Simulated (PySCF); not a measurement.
**Finite-field polarisability of Ru+ (ruthenium, charge +1)**

[Kr] 4d7, high-spin 4F determinant. Calculation: PySCF 2.14, in ANO-RCC-VTZP (7s6p4d2f1g, 68 functions); scalar relativity by spin-free X2C-1e. Frozen: [Kr]. Energy changes in a uniform field (μhartree):

```
axis  F (au)        HF       MP2      CCSD   CCSD(T)
   x  0.0041  -101.976  -109.691  -109.455  -111.542
   x  0.0082  -408.157  -439.117  -438.181  -446.564
   y  0.0041  -101.976  -109.691  -109.455  -111.542
   y  0.0082  -408.157  -439.117  -438.181  -446.564
   z  0.0041  -101.999  -109.725  -109.488  -111.576
   z  0.0082  -408.532  -439.659  -438.761  -447.208
```

(1) Derive α along x at CCSD(T) from the two fields.

(2) And the mean polarisability at each level?

The basis has no added diffuse functions, which lowers α.

Answers

(1) With ΔE = −αF²/2 − γF⁴/24, α = −(16 ΔE(F) − ΔE(2F))/(6F²) = 13.27 bohr³.

(2) HF 12.13, MP2 13.05, CCSD 13.02, CCSD(T) 13.27 bohr³.
